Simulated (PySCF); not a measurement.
In(Me)(OMe)(NH2), C2H8InNO, SMILES C[O][In]([CH3])[NH2] (PBE0/def2-SVP optimised geometry):

```
13

In    -1.056     0.014     0.000
C     -1.992    -1.899     0.196
H     -1.217    -2.654     0.379
H     -2.534    -2.151    -0.727
H     -2.703    -1.892     1.033
O      0.957     0.014     0.000
C      1.749     1.149    -0.090
H      1.355     2.026     0.467
H      2.754     0.944     0.326
H      1.907     1.485    -1.138
N     -1.788     1.906     0.000
H     -2.754     2.073    -0.260
H     -1.204     2.654    -0.360
```

Computed with PBE0/def2-TZVP, def2 effective core potentials past Kr (PySCF 2.14.0).

What are the frontier orbital energies and the dipole moment?

HOMO-2 -7.36 eV, HOMO-1 -7.12 eV, HOMO -6.83 eV, LUMO -0.72 eV, LUMO+1 -0.34 eV; dipole moment 2.39 D.

On the same geometry PySCF 2.14.0 with PBE/def2-TZVP, def2 effective core potentials past Kr gives HOMO-2 -5.96 eV, HOMO-1 -5.70 eV, HOMO -5.39 eV, LUMO -1.55 eV, LUMO+1 -1.07 eV; dipole moment 2.26 D.
